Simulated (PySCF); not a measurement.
Compound: ZrMe4, C₄H₁₂Zr (singlet state).
Bonds: Zr1–C2, Zr1–C6, Zr1–C10, Zr1–C14. Hydrogens: H3, H4, H5 on C2; H7, H8, H9 on C6; H11, H12, H13 on C10; H15, H16, H17 on C14.

Computed, not measured: PBE0-D3(BJ)/def2-SVP geometry optimisation, gas phase, def2 core potentials past Kr (PySCF 2.14.0).

How far are the bound atoms from Zr1?

4 atoms: C6 2.214 Å, C2 2.215 Å, C14 2.215 Å, C10 2.216 Å. The nearest atom not counted as bound is H4, at 2.81 Å (others tie with it).

List the angles at Zr1.

```csv
angle,degrees,distance of the outer atoms (Å)
C10–Zr1–C14,109.8,3.62
C6–Zr1–C10,109.6,3.62
C6–Zr1–C14,109.5,3.62
C2–Zr1–C10,109.4,3.62
C2–Zr1–C14,109.4,3.62
C2–Zr1–C6,109.2,3.61
```

What is the shape at Zr1?

Tetrahedral: angles from 109.2° to 109.8°; τ4 = (360° − α − β)/141° = 1.00 with α and β the two widest (0 for a square, 1 for a tetrahedron).

What are the other bond lengths?

C2–H3 and 11 like bonds 1.106 Å.

Charge 0, singlet. No PBE0-D3(BJ)/def2-SVP frequencies stand behind this structure, so it isn't proved a minimum.

Cost: the PBE0-D3(BJ)/def2-SVP geometry optimisation behind this (17 atoms in its input) needed 3.2 min of wall time on one thread of Arm Neoverse V2, with a peak memory of 0.58 GiB. The host was shared with other jobs, which can slow a run.
